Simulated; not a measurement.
The program was given this input:
Input:
```yaml
crystal:
  periodic: [false, false, false]
  atoms:
    - {symbol: N, position_ang: [-0.00088861, 0.00220129, 0.11002386]}
    - {symbol: H, position_ang: [0.01587655, 0.93846578, -0.27548989]}
    - {symbol: H, position_ang: [0.81249024, -0.48875726, -0.24050098]}
    - {symbol: H, position_ang: [-0.82214652, -0.46511757, -0.25417613]}
basis:
  gaussian:
    orbitals: def2-SV_P_.json
hamiltonian:
  xc: hf
```
The basis file holds def2-SV(P) in the JSON format of the Basis Set Exchange.

Task: Predict the number of basis functions from HF/def2-SV(P).

Result: 20

Task: Predict the total energy from HF/def2-SV(P).

Result: -56.1296 Eh
